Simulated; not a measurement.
Ba V, 52 electrons, occupied as [Kr] 4d10 5s2 5p4.

Method: scalar-relativistic Kohn-Sham, PBE, spin-polarised, spherical densities, finite nucleus; open shells are filled with parallel spins first (spin-orbit coupling, left out, can overturn this in heavy ions); Fermi nuclear charge, rms radius 4.8378 fm; computed with a radial shooting solver on a logarithmic mesh with Libxc functionals.

Energy parts (eV):
part                      energy
total                 -221272.09
kinetic                233577.44
electron-nucleus      -533344.28
Hartree                 83835.81
exchange-correlation    -5341.06

Orbitals (lengths in bohr, moments of r in powers of bohr; r(max) is where P^2 peaks):
orbital,occ.,eigenvalue (eV),r(max)
1s up,1,-37297.37,0.01643
1s down,1,-37297.24,0.01643
2s up,1,-5929.355,0.09288
2s down,1,-5929.293,0.09288
2p up,3,-5321.413,0.07463
2p down,3,-5321.306,0.07463
3s up,1,-1283.316,0.2663
3s down,1,-1283.210,0.2663
3p up,3,-1088.380,0.2606
3p down,3,-1088.258,0.2606
3d up,5,-805.2005,0.2151
3d down,5,-805.0831,0.2151
4s up,1,-283.7112,0.6247
4s down,1,-283.4678,0.6249
4p up,3,-220.7735,0.6533
4p down,3,-220.5219,0.6534
4d up,5,-129.3371,0.6945
4d down,5,-128.9926,0.6945
4f up,0,-36.0078,0.8023
4f down,0,-35.0301,0.7948
5s up,1,-71.0924,1.450
5s down,1,-69.1869,1.441
5p up,3,-54.8342,1.616
5p down,1,-52.8636,1.611
6s up,0,-27.9604,3.135
6s down,0,-27.2076,3.156

The highest occupied level is 5p down at -52.864 eV. The density falls to 0.001 e/bohr^3 at r = 3.39 bohr. For comparison, the ionisation energy in NIST's Atomic Spectra Database is 58 eV (theoretical). In exact Kohn-Sham theory the highest level is minus the ionisation energy, but local and semilocal functionals leave it too shallow, through self-interaction and a potential that decays too fast; potentials with the right tail come closer.

Run time: the run behind this took 0.26 s of wall time on one thread (processor not recorded).
